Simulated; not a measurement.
Input (B3LYP/def2-TZVPD):

Input:
```yaml
crystal:
  periodic: [false, false, false]
  atoms:
    - {symbol: Ga, position_ang: [0.26721232, -0.24668693, -0.31335001]}
    - {symbol: F, position_ang: [-1.59772289, -0.19658130, 0.23182836]}
    - {symbol: F, position_ang: [-0.62546003, 1.47894354, -0.25813325]}
    - {symbol: F, position_ang: [1.30278495, -0.43266281, 1.10562158]}
basis:
  gaussian:
    orbitals: def2-TZVPD
hamiltonian:
  xc: {name: B3LYP}
magnetization: {spin_polarized: true, initial_magnetization: 2}
output: {forces: true}
```

Output:

```
WARN dft: RAYON_NUM_THREADS=1 ignored (pool sized by the plan → 1); use --threads N
Functional definition: B3LYP
integrals: 0.09 GiB planned
1010 factors; their error is unknown
mean field: 1.12 GiB planned
mean field evaluation 1: about -60528.1591 eV, gradient 3.8e1 eV
mean field evaluation 2: about -60503.5854 eV, gradient 9.5e1 eV
mean field evaluation 4: about -60532.2861 eV, gradient 4.5e0 eV
mean field evaluation 8: about -60532.3391 eV, gradient 9.7e-2 eV
mean field evaluation 16: about -60532.4889 eV, gradient 6.0e-4 eV
mean field -60532.48886467 eV, -2224.5279353820 hartree, gradient 4.4e-5 eV, S^2 2.007692; 2 other end points of the search recorded, 0 dependent functions left out
the calculation of the forces begins
reference -60532.48912264 eV, -2224.5279448622 hartree; 30, 28 occupied and 144, 146 virtual orbitals, 1010 factors
Total energy: -60532.48912264 eV, -2224.5279448622 hartree
Atom 0 at     0.267212    -0.246687    -0.313350 Å, force     0.000924    -0.001855    -0.004508 eV/Å
Atom 1 at    -1.597723    -0.196581     0.231828 Å, force    -0.009873     0.000388    -0.001389 eV/Å
Atom 2 at    -0.625460     1.478944    -0.258133 Å, force    -0.005846     0.007327    -0.003418 eV/Å
Atom 3 at     1.302785    -0.432663     1.105622 Å, force     0.014795    -0.005861     0.009315 eV/Å
Dipole moment:     0.054888    -0.177454    -0.497923 e Å
```
